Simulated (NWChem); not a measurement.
System: C$_{3}$H$_{11}$FGaN; SMILES of its parts CN(C)C.[F][GaH2]

Input file for NWChem:

```
start job
memory heap 200 mb stack 900 mb global 1100 mb
geometry units angstroms
  Ga    -0.445696     1.013667    -0.000816
  H     -1.131700     1.204974     1.404244
  H     -1.125752     1.206100    -1.408604
  F      1.291448     1.481756     0.003119
  C     -1.176672    -1.870771    -0.003930
  N      0.040471    -1.061065    -0.000607
  C      0.840871    -1.299384     1.205458
  C      0.846729    -1.298286    -1.202978
  H     -0.939285    -2.949987    -0.003430
  H     -1.772395    -1.638410    -0.898149
  H     -1.777110    -1.638690     0.887193
  H      1.693148    -0.607035     1.200238
  H      1.200135    -2.343446     1.241551
  H      0.231336    -1.094893     2.096376
  H      1.205822    -2.342425    -1.238473
  H      0.241644    -1.092586    -2.096645
  H      1.699172    -0.606206    -1.192813
end
basis spherical
  Ga library 3-21g
  H library 3-21g
  F library 3-21g
  C library 3-21g
  N library 3-21g
end
dft
  xc hfexch
  iterations 150
end
driver
  maxiter 120
end
task dft optimize
```

The level has its own optimisation.

Question: What results follow from this input? (Hartree-Fock/3-21G.) Quantities: r Ga–H (Å); r F–Ga (Å); r Ga–N (Å); dipole (D).

Answer: 
```json
{
  "r Ga–H (Å)": "1.596",
  "r F–Ga (Å)": "1.741",
  "r Ga–N (Å)": "2.003",
  "dipole (D)": "6.04"
}
```
